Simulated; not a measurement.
Reactions of C8H18O (`CC(C)COC(C)(C)C`).

Calculated with an electronic-structure code (gas phase, PBE0-D4/def2-TZVP geometries, no zero-point term in ΔE). CCSD(T)/CBS is the MP2 limit (def2-TZVPP, def2-QZVPP) plus CCSD(T) − MP2 in def2-TZVPP, frozen cores. This one scheme is used for every species. Functionals use def2-TZVPP. B3LYP here is the variant with VWN-RPA as its local correlation; programs differ in this. For Ga, Mg outer-core shells are correlated without core-valence functions, which leaves a few kJ/mol of doubt a bond. Scalar relativity is left out up to krypton. One conformer a species, not always the lowest.

```csv
reaction,CCSD(T)/CBS(def2) (kJ/mol)
`CC(C)COC(C)(C)C` + `[OH][GaH][OH]` → `CC(C)[O][GaH][OH]` + `COC(C)(C)C`,53
`CC(C)COC(C)(C)C` → `CCC(C)OC(C)(C)C`,-4
`CC(C)COC(C)(C)C` + H₂ → `COC(C)(C)C` + `CCC`,-38
`CC(C)COC(C)(C)C` + HCl → `CC(C)CCl` + `CC(C)(C)O`,?
`CC(C)COC(C)(C)C` + `[OH][MgH]` → `CC(C)[O][MgH]` + `COC(C)(C)C`,49
```

**Question.** Fill in the missing values. (Best estimate.)

**Answer.** The program gave: `CC(C)COC(C)(C)C` + HCl → `CC(C)CCl` + `CC(C)(C)O`: -21.2 kJ/mol.

Largest T1 diagnostic: 0.015, for `[OH][GaH][OH]`.

Wall times of runs on species here: CCSD(T)/def2-TZVPP single point (12 runs), 0.1 s to 17 min each. They ran on 2 to 4 threads of various AMD EPYC, Arm Neoverse and Intel Xeon processors (where recorded), plus one NVIDIA H100 GPU for 4 of the runs. Some shared hosts and GPUs; development build.
